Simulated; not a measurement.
Species: the nobelium ion No5+. Configuration: [Rn] 5f11 (the NIST ground configuration).

Method: Dirac Kohn-Sham, PBEsol, spin-unpolarised, spherical densities, point nucleus; open shells fill j = l - 1/2 first; computed with a radial shooting solver on a logarithmic mesh with Libxc functionals.

Energy parts (hartree):
part                       energy
total                 -36797.9037
kinetic                48514.1737
electron-nucleus      -98005.9988
Hartree                13266.8381
exchange-correlation    -572.9167

Orbitals (lengths in bohr, moments of r in powers of bohr; <r^-3> diverges for s and p1/2; r(max) is where P^2 peaks):
orbital	occ.	eigenvalue (hartree)	r(max)	<1/r>	<r^-3>	small-component weight
1s1/2	2	-5513.209	0.006597	151.4	-	1.64e-01
2s1/2	2	-1074.471	0.04102	39.21	-	3.95e-02
2p1/2	2	-1038.695	0.02829	38.98	-	3.96e-02
2p3/2	4	-799.9611	0.03865	25.71	51740	3.18e-02
3s1/2	2	-281.5500	0.1167	14.01	-	1.37e-02
3p1/2	2	-265.4506	0.1074	13.87	-	1.37e-02
3p3/2	4	-208.9617	0.1277	10.34	13440	1.14e-02
3d3/2	4	-184.8641	0.09731	10.24	2417	1.13e-02
3d5/2	6	-174.2120	0.1025	9.620	1738	1.07e-02
4s1/2	2	-77.61161	0.2587	5.998	-	5.18e-03
4p1/2	2	-70.17991	0.2540	5.870	-	5.07e-03
4p3/2	4	-54.70146	0.2921	4.661	3754	4.18e-03
4d3/2	4	-43.33819	0.2785	4.491	648.2	3.96e-03
4d5/2	6	-40.63080	0.2889	4.271	451.5	3.76e-03
4f5/2	6	-25.65440	0.2399	4.038	118.3	3.42e-03
4f7/2	8	-24.89313	0.2444	3.956	109.0	3.34e-03
5s1/2	2	-19.90649	0.5238	2.733	-	1.83e-03
5p1/2	2	-16.81308	0.5338	2.615	-	1.72e-03
5p3/2	4	-12.71166	0.6089	2.150	988.7	1.38e-03
5d3/2	4	-8.26920	0.6410	1.936	148.3	1.16e-03
5d5/2	6	-7.66341	0.6640	1.847	101.2	1.09e-03
6s1/2	2	-4.68780	1.080	1.170	-	4.79e-04
6p1/2	2	-3.70656	1.157	1.058	-	4.01e-04
6p3/2	4	-2.96356	1.349	0.8736	172.2	2.95e-04
5f5/2	6	-2.69589	0.7645	1.396	16.18	6.59e-04
5f7/2	5	-2.59625	0.7797	1.361	14.56	6.31e-04

The highest occupied level is 5f7/2 at -70.647 eV. Summed over all electrons, <r^2> = 40.71 bohr^2, which gives a Langevin (diamagnetic) susceptibility term of -32.2 x 10^-6 cm^3/mol. The density falls to 0.001 e/bohr^3 at r = 2.99 bohr.

Timing: the run behind this took 0.23 s on one thread (processor not recorded).
